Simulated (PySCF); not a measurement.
Ligand series L-Au-X. All species are isolated molecules in the gas phase. One relaxed conformer stands for each flexible species; it need not be the lowest. Multiplicities are imposed; where one is given, others were not computed.

Computed with TPSSh-D3(BJ)/def2-TZVP // PBE-D3(BJ)/def2-SVP in PySCF. All candidates: neutral, multiplicity 1. 

```json
{
 "HOMO": "-6.71 eV",
 "HOMO–LUMO gap": "4.72 eV",
 "LUMO": "-1.99 eV"
}
```

Task: Say which member has these values.
A. [Au(CO)(OH)]
B. [Au(H2O)(F)]
C. [Au(H2O)(CN)]
D. [Au(H2O)(H)]

Result: B, [Au(H2O)(F)]. The others give [Au(H2O)(CN)]: -7.27 eV, 5.23 eV, -2.05 eV; [Au(H2O)(H)]: -6.12 eV, 4.89 eV, -1.23 eV; [Au(CO)(OH)]: -6.92 eV, 4.37 eV, -2.54 eV
